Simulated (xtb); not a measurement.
Input for xtb:
```
$ xtb mol.xyz --gfn 2 --uhf 1 --json

# file mol.xyz
6

C      0.05294100    -0.72357840    -0.77568242
S     -0.04899591    -0.07457410     0.80861060
C     -0.03531601     0.72953333    -0.83481913
H      0.83595114    -1.37166937    -1.11628781
H      0.82720979     1.35163118    -1.06004096
H     -0.98497645     1.17749431    -1.09843144
```

Task: What does this run give for the dipole moment, total energy, partial charges in atom order?

Result: 
```
Quantity                                                                       Result
-----------------------------  ------------------------------------------------------
dipole moment                                                                  1.77 D
total energy                                                             -8.946788 Ha
partial charges in atom order  C1 -0.06, S2 -0.09, C3 0.00, H4 0.05, H5 0.04, H6 0.06
```
